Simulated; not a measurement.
Reaction (cleavage of the Si–Si bond): `CO[SiH2][SiH2]F` + CH₃OH → `CO[SiH2]OC` + `F[SiH3]`

Program: an electronic-structure code. Geometries: PBE0-D4/def2-TZVP. ΔE: electronic, gas phase. CCSD(T)/CBS adds triple-zeta CCSD(T) − MP2 to the extrapolated MP2 energy (def2 sets, frozen cores). This one scheme is used for every species. Functionals use def2-TZVPP. Each species was taken in one conformer, which may not be the lowest.

(1) Is it downhill or uphill in electronic energy at CCSD(T)/CBS, and by how much? (Estimate.)

(2) What do these levels give: PBE-QIDH, PBE0, BHLYP, CAM-B3LYP, CCSD/def2-SVP, MP2/def2-TZVPP? (Estimate.)

Largest T1 diagnostic among the species: 0.012.

## Answers

(1) The program gave: Downhill: ΔE = -130.1 kJ/mol.

(2) Computed: PBE-QIDH -127.0, PBE0 -112.1, BHLYP -138.4, CAM-B3LYP -135.3, CCSD/def2-SVP -129.1, MP2/def2-TZVPP -140.9 kJ/mol.

From BLYP to BHLYP (50 % exact exchange), in def2-TZVPP and without D4, ΔE moves by −16.5 kJ/mol. In def2-TZVPP, CCSD(T) changes the Hartree–Fock value by +17.1 kJ/mol (the triples alone add +1.9 kJ/mol) and MP2 changes it by +8.4 kJ/mol.

Wall times of runs on species here (5 to 13 atoms): CCSD(T)/def2-SVP single point (4 runs), 0.25 to 6 s each; PBE0-D4/def2-TZVP vibrational analysis (4 runs), 7.5 s to 3.4 min each. They ran on 2 to 4 threads of Intel Xeon 6975P-C or Intel Xeon Platinum 8259CL (where recorded). Some hosts were shared with other jobs. The program was a development build.
